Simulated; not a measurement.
The thorium ion Th12+, configuration [Xe] 4f14 5d10 (the NIST ground configuration). Method: Dirac Kohn-Sham, HCTH/407, spin-unpolarised, spherical densities, finite nucleus; Fermi nuclear charge, rms radius 5.7848 fm; computed with a radial shooting solver on a logarithmic mesh with Libxc functionals.

Unscreened Slater integrals over Kohn-Sham orbitals (hartree). Large and small components are both included. Empty in this configuration: 6s1/2.

\begin{tabular}{lr}
integral & value \\ \hline
F0(5d5/2,5d5/2) & 0.99471 \\
F2(5d5/2,5d5/2) & 0.53189 \\
F4(5d5/2,5d5/2) & 0.36422 \\
F0(5d5/2,5d3/2) & 1.0075 \\
F2(5d5/2,5d3/2) & 0.53787 \\
G2(5d5/2,5d3/2) & 0.53644 \\
G4(5d5/2,5d3/2) & 0.36736 \\
F0(5d5/2,5p3/2) & 1.0539 \\
F2(5d5/2,5p3/2) & 0.55782 \\
G1(5d5/2,5p3/2) & 0.70067 \\
G3(5d5/2,5p3/2) & 0.44390 \\
F0(5d5/2,5p1/2) & 1.0930 \\
G3(5d5/2,5p1/2) & 0.41127 \\
F0(5d5/2,6s1/2) & 0.75693 \\
G2(5d5/2,6s1/2) & 0.14240 \\
F0(5d3/2,5d3/2) & 1.0210 \\
F2(5d3/2,5d3/2) & 0.54516 \\
F0(5d3/2,5p3/2) & 1.0699 \\
F2(5d3/2,5p3/2) & 0.56955 \\
G1(5d3/2,5p3/2) & 0.72133 \\
G3(5d3/2,5p3/2) & 0.45732 \\
F0(5d3/2,5p1/2) & 1.1117 \\
G1(5d3/2,5p1/2) & 0.68604 \\
F0(5d3/2,6s1/2) & 0.76148 \\
G2(5d3/2,6s1/2) & 0.13089 \\
F0(5p3/2,5p3/2) & 1.1286 \\
F2(5p3/2,5p3/2) & 0.61095 \\
F0(5p3/2,5p1/2) & 1.1803 \\
G2(5p3/2,5p1/2) & 0.60753 \\
F0(5p3/2,6s1/2) & 0.77783 \\
G1(5p3/2,6s1/2) & 0.084323 \\
F0(5p1/2,5p1/2) & 1.2440 \\
F0(5p1/2,6s1/2) & 0.79205 \\
G1(5p1/2,6s1/2) & 0.069191 \\
F0(6s1/2,6s1/2) & 0.65774 \\
\end{tabular}

Cost: the run behind this took 0.22 s of wall time on one thread (processor not recorded).
